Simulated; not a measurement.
Cd6+, configuration [Kr] 4d6. Method: Dirac Kohn-Sham, revPBE, spin-unpolarised, spherical densities, finite nucleus; open shells are shared between the two j in proportion to 2j + 1; Fermi nuclear charge, rms radius 4.6087 fm; computed with a radial shooting solver on a logarithmic mesh with Libxc functionals.

Normalised radial functions P(r) = r R(r) (large component), r in bohr:

```
   r/bohr * 4p3/2, o 4d3/2, + 4d5/2 (the largest magnitude, 1.2, reaches the edge; | marks zero, & curves that meet)
 0.001188                             &
 0.001351                             &
 0.001535                             &
 0.001759                             &
 0.001999                             &
 0.002272                             &
 0.002582                             &
 0.002935                             &
 0.003336                             &
 0.003821                             &
 0.004343                             &
 0.004936                             &
  0.00561                             &
 0.006377                             &
 0.007247                             &*
 0.008303                             &*
 0.009437                             &*
  0.01073                             &*
  0.01219                             &*
  0.01385                             & *
  0.01575                             & *
   0.0179                             &  *
   0.0205                             &  *
   0.0233                             &   *
  0.02649                             &    *
   0.0301                             +o   *
  0.03421                             |&    *
  0.03889                             |&     *
  0.04455                             |&      *
  0.05063                             | &      *
  0.05755                             | &      *
  0.06541                             |  &      *
  0.07434                             |   &     *
  0.08449                             |    &   *
   0.0968                             |     &*
     0.11                             |    * &
    0.125                             |  *     &
   0.1421                            *|         &
   0.1615                        *    |          &
   0.1836                    *        |           &
   0.2103                 *           |            &
    0.239               *             |           &
   0.2717              *              |          &
   0.3088                *            |        &
   0.3509                   *         |    o+
   0.3989                         *   |&
   0.4533                         &   |  *
   0.5194                    &        |          *
   0.5903              o+             |                 *
   0.6709          &                  |                      *
   0.7625       &                     |                         *
   0.8667     &                       |                          *
    0.985     &                       |                        *
    1.128       &                     |                    *
    1.283          &                  |                *
    1.458             &               |           *
    1.657                 &           |       *
    1.883                    &        |    *
     2.14                       &     |  *
    2.452                          &  |*
    2.787                           & *
    3.167                            &*
      3.6                             &
```

4p3/2: eigenvalue -156.81 eV, 2 radial nodes at r = 0.137, 0.433 bohr, <r> = 0.931 bohr, 90 % of the charge inside 1.36 bohr. 4d3/2: eigenvalue -99.717 eV, 1 radial node at r = 0.411 bohr, <r> = 1.07 bohr, 90 % of the charge inside 1.62 bohr. 4d5/2: eigenvalue -98.766 eV, 1 radial node at r = 0.414 bohr, <r> = 1.08 bohr, 90 % of the charge inside 1.63 bohr.

Run time: the calculation behind this took 0.1 s of wall time on one thread of Arm Neoverse V2. The host was shared with other jobs.
